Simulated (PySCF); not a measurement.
# Working out the ionisation energy of Po²⁺

Po²⁺ [Xe] 4f14 5d10 6s2 6p2 (3P) → Po³⁺ [Xe] 4f14 5d10 6s2 6p1 (2P). Calculation: PySCF 2.14, in aug-cc-pVTZ-DK3 (9s8p6d3f, 84 functions); scalar relativity by spin-free X2C-1e. Frozen: [Xe] 4f14 5d10. Energies in hartree (1 hartree = 27.21139 eV):

```json
{"part": "UHF", "Po²⁺ (lower)": "-22188.336053", "Po³⁺ (upper)": "-22187.393975"}
{"part": "CCSD correlation", "Po²⁺ (lower)": "-0.048297", "Po³⁺ (upper)": "-0.036804"}
{"part": "(T)", "Po²⁺ (lower)": "-0.000795", "Po³⁺ (upper)": "-0.000319"}
```

What does Hartree-Fock give?

(-22187.393975) − (-22188.336053) = 0.942078 hartree = 25.635 eV.

What do CCSD and CCSD(T) give?

The CCSD correlation energies differ by 0.011493 hartree = 0.313 eV and the triples by 0.000476 hartree = 0.013 eV, so CCSD gives 25.948 eV and CCSD(T) 25.961 eV.

Reference: 27.3 ± 0.7 eV (semi-empirical (NIST evaluation); NIST Atomic Spectra Database, ionization energies), between the lowest levels; spin-orbit coupling is absent from the calculation.

What remains against the reference includes basis incompleteness, the frozen core and higher excitations.
